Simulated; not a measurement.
One change: `NC(F)[SiH3]` becomes `FC([SiH3])CBr`.

PBE0-D4/def2-TZVP geometries, multiplicity 1. Each molecule was computed in one conformer, which needn't be the lowest.

Scalar relativity is left out up to krypton. Spin–orbit coupling is left out; it splits and shifts lone-pair levels of the heavy atoms by tenths of an eV.

| property | `NC(F)[SiH3]` |
| --- | --- |
| HOMO–LUMO gap (B3LYP/def2-TZVPP) / eV | 8.03 |
| LUMO energy (ωB97M-V/def2-TZVPP) / eV | 2.09 |
| HOMO–LUMO gap (ωB97M-V/def2-TZVPP) / eV | 12.48 |
| HOMO energy (PBE0/def2-TZVPP) / eV | -7.99 |
| HOMO energy (ωB97M-V/def2-TZVPP) / eV | -10.38 |
| HOMO energy (PBE/def2-TZVPP) / eV | -6.49 |

Problem. What does the change do to each property? (Best estimate.)

Solution. Computed: 
```tsv
property	`FC([SiH3])CBr`	shift
HOMO–LUMO gap (B3LYP/def2-TZVPP) / eV	7.10	-0.93
LUMO energy (ωB97M-V/def2-TZVPP) / eV	1.54	-0.55
HOMO–LUMO gap (ωB97M-V/def2-TZVPP) / eV	11.81	-0.67
HOMO energy (PBE0/def2-TZVPP) / eV	-8.02	-0.03
HOMO energy (ωB97M-V/def2-TZVPP) / eV	-10.27	0.11
HOMO energy (PBE/def2-TZVPP) / eV	-6.72	-0.23
```

B3LYP here is the variant with VWN-RPA as its local correlation; programs differ in this.

Positive LUMOs are unbound, so they and the gaps depend on the basis.

Wall-clock times of runs on species here (10 to 11 atoms): PBE0-D4/def2-TZVPP single point (2 runs), 4.2 to 6.5 s each; PBE0-D4/def2-TZVP vibrational analysis, 2.5 min. They ran on 2 threads of AMD EPYC 7R13 or Arm Neoverse V1. The hosts were shared with other jobs. The program was a development build.
